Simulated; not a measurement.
All-electron atom: Tm18+ in [Kr] 4d10 4f4 5p1 (not the ground configuration). Calculated with a radial shooting solver on a logarithmic mesh with Libxc functionals: scalar-relativistic Kohn-Sham, LDA (Slater exchange, Perdew-Wang correlation), spin-polarised, spherical densities, point nucleus; open shells are filled with parallel spins first (spin-orbit coupling, left out, can overturn this in heavy ions).

Unscreened Slater integrals over Kohn-Sham orbitals (cm^-1). They are taken over the spin-up orbitals.

\begin{tabular}{lr}
integral & value \\ \hline
F0(5p,5p) & 194280 \\
F2(5p,5p) & 104960 \\
F0(5p,4f) & 234330 \\
F2(5p,4f) & 81667 \\
G2(5p,4f) & 27790 \\
G4(5p,4f) & 25382 \\
F0(5p,4d) & 235620 \\
F2(5p,4d) & 80660 \\
G1(5p,4d) & 23286 \\
G3(5p,4d) & 23761 \\
F0(5p,4p) & 237430 \\
F2(5p,4p) & 78305 \\
G0(5p,4p) & 16871 \\
G2(5p,4p) & 22192 \\
F0(4f,4f) & 366440 \\
F2(4f,4f) & 188600 \\
F4(4f,4f) & 121680 \\
F6(4f,4f) & 88570 \\
F0(4f,4d) & 367170 \\
F2(4f,4d) & 184320 \\
F4(4f,4d) & 119970 \\
G1(4f,4d) & 207920 \\
G3(4f,4d) & 136670 \\
G5(4f,4d) & 98440 \\
F0(4f,4p) & 374800 \\
F2(4f,4p) & 190930 \\
G2(4f,4p) & 164190 \\
G4(4f,4p) & 116350 \\
F0(4d,4d) & 372150 \\
F2(4d,4d) & 190310 \\
F4(4d,4d) & 128430 \\
F0(4d,4p) & 379420 \\
F2(4d,4p) & 195550 \\
G1(4d,4p) & 247030 \\
G3(4d,4p) & 156150 \\
F0(4p,4p) & 387760 \\
F2(4p,4p) & 203270 \\
\end{tabular}

Derived for the open shells (J is the average intra-shell exchange parameter used in DFT+U). 4f: F4/F2 = 0.645, F6/F2 = 0.470, J = (286 F2 + 195 F4 + 250 F6)/6435 = 15510 cm^-1. 5p: J = F2/5 = 20990 cm^-1.

The calculation behind this took 0.3 s on one thread (processor not recorded).
